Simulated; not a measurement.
The numbers below are computed, except where a source is named.
Cd I, configuration [Kr] 4d9.5 5s2 5p0.5 (fractional occupations, a model configuration). Level of theory: Dirac Kohn-Sham, PBE, spin-unpolarised, spherical densities, finite nucleus; open shells are shared between the two j in proportion to 2j + 1; Fermi nuclear charge, rms radius 4.6087 fm (a radial shooting solver on a logarithmic mesh with Libxc functionals).

Normalised radial functions P(r) = r R(r) (large component), r in bohr:

r           5s1/2
0.001221   0.0169
0.001421   0.0193
0.001654   0.0220
0.001926   0.0250
0.002242   0.0284
0.00261    0.0321
0.003039   0.0362
0.003537   0.0406
0.004118   0.0454
0.004794   0.0505
0.005537   0.0555
0.006445   0.0609
0.007503   0.0662
0.008735   0.0711
0.01017    0.0753
0.01184    0.0784
0.01378    0.0799
0.01604    0.0791
0.01868    0.0754
0.02174    0.0679
0.02531    0.0561
0.02947    0.0394
0.03431    0.0177
0.03994   -0.0086
0.0465    -0.0384
0.05413   -0.0695
0.06301   -0.0983
0.07336   -0.1206
0.0854    -0.1311
0.09942   -0.1246
0.1157    -0.0977
0.1337    -0.0527
0.1556     0.0116
0.1812     0.0838
0.2109     0.1494
0.2455     0.1909
0.2858     0.1922
0.3327     0.1441
0.3874     0.0496
0.451     -0.0739
0.525     -0.1969
0.6112    -0.2844
0.7115    -0.3064
0.8283    -0.2474
0.9643    -0.1130
1.123      0.0720
1.307      0.2720
1.521      0.4522
1.771      0.5856
2.062      0.6578
2.4        0.6662
2.794      0.6181
3.227      0.5338
3.757      0.4222
4.374      0.3069
5.092      0.2040
5.928      0.1230
6.901      0.0665
8.033      0.0317
9.352      0.0131
10.89      0.0046
12.67      0.0013
14.76      0.0003

5s1/2: eigenvalue -6.898 eV, 4 radial nodes at r = 0.0381, 0.152, 0.413, 1.06 bohr, <r> = 2.77 bohr, 90 % of the charge inside 4.19 bohr.

The run behind this took 0.18 s (wall time) on one thread (processor not recorded).
